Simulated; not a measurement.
Results of a calculation; reference values are marked as such.
Fm4+, 96 electrons, occupied as [Rn] 5f10 (the NIST ground configuration). Level of theory: Dirac Kohn-Sham, PBE, spin-unpolarised, spherical densities, point nucleus; open shells are shared between the two j in proportion to 2j + 1 (a radial shooting solver on a logarithmic mesh with Libxc functionals). Some entries of the table are withheld. Estimate them.

orbital     occ.  eigenvalue (Ry)  <r^2> (bohr^2)
1s1/2          2        -10482.06       0.0002039
2s1/2          2        -2025.196        0.002964
2p1/2          2        -1956.691        0.002003
2p3/2          4        -1526.263        0.003160
3s1/2          2        -526.9351         0.01928
3p1/2          2        -496.0564         0.01718
3p3/2          4        -394.7034         0.02321
3d3/2          4        -347.9983         0.01723
3d5/2          6        -328.5681         0.01880
4s1/2          2        -143.0766         0.08791
4p1/2          2        -128.8806         0.08685
4p3/2          4        -101.3632          0.1126
4d3/2          4        -79.48405          0.1096
4d5/2          6        -74.60973          0.1173
4f5/2          6        -45.78277          0.1061
4f7/2          8        -44.42879          0.1097
5s1/2          2        -35.56943          0.3589
5p1/2          2        -29.73605          0.3828
5p3/2          4        -22.59601          0.4960
5d3/2          4        -14.17789          0.5969
5d5/2          6        -13.11783          0.6424
6s1/2          2         -7.70568           1.670
6p1/2          2         -5.90637           2.022
6p3/2          4         -4.67162           2.752
5f5/2    4.28571              (1)             (2)
5f7/2    5.71429              (3)             (4)

Answer. 
(1) 5f5/2 eigenvalue (Ry): -3.84733
(2) 5f5/2 <r^2> (bohr^2): 1.223
(3) 5f7/2 eigenvalue (Ry): -3.68542
(4) 5f7/2 <r^2> (bohr^2): 1.288

Run time: the calculation behind this needed 0.2 s on one thread (processor not recorded).
